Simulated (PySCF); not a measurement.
PySCF input:

```python
from pyscf import gto, scf, dft

mol = gto.M(
    atom='''
    N    -1.11076460    0.28030163    0.08055712
    C     0.07200670   -0.43871130    0.00329552
    O     1.12407232    0.08963808   -0.18420903
    H    -1.64926656   -0.04694835    0.88999938
    ''',
    basis='def2-tzvpd',
    charge=0,
    spin=2,
    verbose=4,
)

mf = dft.UKS(mol, xc='tpss').density_fit(auxbasis='def2-universal-jkfit')
mf.grids.level = 3
mf.conv_tol = 1e-9
mf.max_cycle = 100
mf.max_memory = 1500
mf.kernel()
if not mf.converged:
    mf = mf.newton()
    mf.kernel(mf.make_rdm1())
for _ in range(2):
    mo, _, stable, _ = mf.stability(return_status=True)
    if stable:
        break
    mf.kernel(mf.make_rdm1(mo, mf.mo_occ))
mf.analyze()
```

Question: Predict the final energy.

Answer: -168.65063 Eh (TPSS/def2-TZVPD).
